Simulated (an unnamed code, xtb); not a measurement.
PBE against CCSD(T) for [SH3]+, multiplicity 1. Each level is taken at its own relaxed geometries (xtb for GFN1-xTB, GFN2-xTB; the unnamed code for the rest; where no basis is named, def2-TZVP; correlated levels with the program's default frozen cores; DFT functionals carry a dispersion term only where D3 is named).

The structure compared is the lowest at CCSD(T) among those that both levels reach and that pass the checks made (modes over 15 cm⁻¹, clear bonding, no singlet with degenerate open orbitals and, where defined, T1 under 0.022 for singlets or 0.03 for open shells and <S²> within 0.1 of the pure value). Its geometry at CCSD(T):

```xyz
4

S      0.0000     0.5389     0.0000
H     -0.5747    -0.1797     0.9955
H     -0.5747    -0.1797    -0.9955
H      1.1495    -0.1795     0.0000
```
Charge +1, spin multiplicity 1.

```tsv
quantity	GFN1-xTB	GFN2-xTB	HF/6-31G*	HF/STO-3G	HF	PBE	MP2	CCSD(T)	PBE − CCSD(T)
D3h saddle (trigonal planar; mode on H atoms) above the C3v minimum (kcal/mol)	30.9	36.0	32.4	35.4	32.2	30.6	30.8	31.5	-0.9
mean S–H bond (Å)	1.323	1.355	1.330	1.354	1.339	1.369	1.351	1.356	+0.014
highest mode (cm⁻¹)	2653	2284	2908	3182	2793	2538	2689	2638	-100
harmonic zero-point energy (kcal/mol)	16.03	14.33	18.18	19.59	17.41	15.70	16.61	16.36	-0.66
```

Energy differences are electronic, without zero-point terms. The ab initio and DFT runs are restricted. Only some starts were tried; other isomers or loose complexes may lie lower. Modes are matched by rank, not by symmetry. 

CCSD(T) is a level with limits of its own, so these are differences from it and not errors. Differences are taken before rounding.
Bonds are judged by distance (1.2 times the sum of covalent radii, 1.32 for bridging hydrogen, 1.5 where pieces are held stiffly; atoms across a flat four-ring of two O, N, S or halogen bridges, and doubly bridged s-block atoms, are not joined).
